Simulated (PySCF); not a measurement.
One formula, C5H7N3, several structures.

PySCF, CAM-B3LYP/def2-SVPD, density fitting, gas phase; each molecule at its own GFN2-xTB geometry, one conformer. Singlet excitations by full TDDFT with frozen cores and triplets by Tamm–Dancoff TDDFT. 

Torsions of the conformers computed, which needn't be the lowest (atom-mapped SMILES):
- `[CH2:1]=[CH:2][n:3]1[cH:4][c:5]([CH3:6])[n:7][n:8]1`: C1–C2–N3–C4 180°
- `[CH3:1][CH2:2][c:3]1[cH:4][n:5][n:6][n:7][cH:8]1`: C1–C2–C3–C4 -89°
- `[CH2:1]=[CH:2][c:3]1[cH:4][n:5][n:6][n:7]1[CH3:8]`: C1–C2–C3–C4 0°
- `[CH2:1]=[CH:2][n:3]1[n:4][cH:5][c:6]([CH3:7])[n:8]1`: C1–C2–N3–N4 180°
- `[CH2:1]=[CH:2][c:3]1[n:4][nH:5][n:6][c:7]1[CH3:8]`: C1–C2–C3–N4 0°
- `[CH2:1]=[N:2][c:3]1[cH:4][cH:5][n:6]([CH3:7])[n:8]1`: C1–N2–C3–C4 161°
- `[CH2:1]=[CH:2][c:3]1[cH:4][n:5][n:6]([CH3:7])[n:8]1`: C1–C2–C3–C4 180°
- `[CH2:1]=[CH:2][c:3]1[n:4][n:5][cH:6][n:7]1[CH3:8]`: C1–C2–C3–N4 0°
- `[cH:1]1[cH:2][n:3][n:4]([CH:5]2[CH2:6][CH2:7]2)[n:8]1`: N3–N4–C5–C6 145°
- `[CH2:1]=[CH:2][CH2:3][n:4]1[n:5][cH:6][cH:7][n:8]1`: C1–C2–C3–N4 125°, C2–C3–N4–N5 -101°

Reference: `C=Cn1cc(C)nn1`, with HOMO energy -8.32 eV, LUMO energy -0.03 eV, lowest singlet excitation 5.13 eV, lowest triplet excitation 3.67 eV, mean polarisability 81.3 au and dipole moment 4.02 D.

Changes against it:

| molecule | Δ electronic energy (kcal/mol) | Δ HOMO energy (eV) | Δ LUMO energy (eV) | Δ lowest singlet excitation (eV) | Δ lowest triplet excitation (eV) | Δ mean polarisability (au) | Δ dipole moment (D) |
| --- | --- | --- | --- | --- | --- | --- | --- |
| C=Cc1n[nH]nc1C | -10.6 | +0.28 | +0.16 | +0.27 | -0.26 | -1.0 | -3.53 |
| C=Nc1ccn(C)n1 | -8.8 | +0.45 | +0.23 | -0.65 | -0.20 | +0.7 | -1.11 |
| C=Cc1cnn(C)n1 | -6.1 | +0.34 | +0.26 | +0.31 | -0.20 | +0.3 | -3.47 |
| C=Cc1nncn1C | -10.2 | +0.30 | -0.03 | -0.12 | -0.35 | -0.9 | +1.90 |
| c1cnn(C2CC2)n1 | +1.8 | -0.19 | +1.02 | +1.18 | +1.11 | -6.7 | -3.40 |
| C=CCn1nccn1 | -0.7 | -0.64 | +0.81 | +1.36 | +0.85 | -3.7 | -3.62 |

Rows whose labels were lost:

```tsv
row	Δ electronic energy (kcal/mol)	Δ HOMO energy (eV)	Δ LUMO energy (eV)	Δ lowest singlet excitation (eV)	Δ lowest triplet excitation (eV)	Δ mean polarisability (au)	Δ dipole moment (D)
P	+10.3	-0.08	-0.53	-1.41	-0.92	-5.7	+1.92
Q	+0.6	+0.20	-0.23	+0.09	-0.43	-0.1	+0.74
R	-7.2	+0.23	+0.07	+0.23	-0.10	+1.0	-3.05
```

Question: Which row belongs to which of `CCc1cnnnc1`, `C=Cc1cnnn1C` and `C=Cn1ncc(C)n1`?

Answer: P = `CCc1cnnnc1`, Q = `C=Cc1cnnn1C` and R = `C=Cn1ncc(C)n1`. P and Q are told apart most clearly by the lowest singlet excitation (-1.41 against +0.09 eV); P and R are told apart most clearly by the dipole moment (+1.92 against -3.05 D); Q and R are told apart most clearly by the dipole moment (+0.74 against -3.05 D); R comes close to the labelled row of `C=Cc1cnn(C)n1` in every column.

Question: Fit a straight line for the change of the LUMO energy against that of the lowest triplet excitation over the labelled rows, and test it on P, Q and R.

Answer: Over the 6 labelled rows the slope is 0.628 eV/eV, the intercept +0.31 eV, r = 0.99 and the standard error 0.077 eV. P: predicted -0.27, computed -0.53 eV; Q: predicted +0.04, computed -0.23 eV; R: predicted +0.25, computed +0.07 eV. The mean miss is 0.24 eV, against 0.64 eV for guessing the labelled rows' mean: the line carries over to these rows.

Cost: 10 timed runs behind this (TDDFT CAM-B3LYP/def2-SVPD; inputs of 15 atoms) took 36 s to 2.2 min of wall time each (median 64 s), on one thread of Arm Neoverse V1 or Arm Neoverse V2 (where recorded). Some hosts were shared with other jobs, which can slow a run.
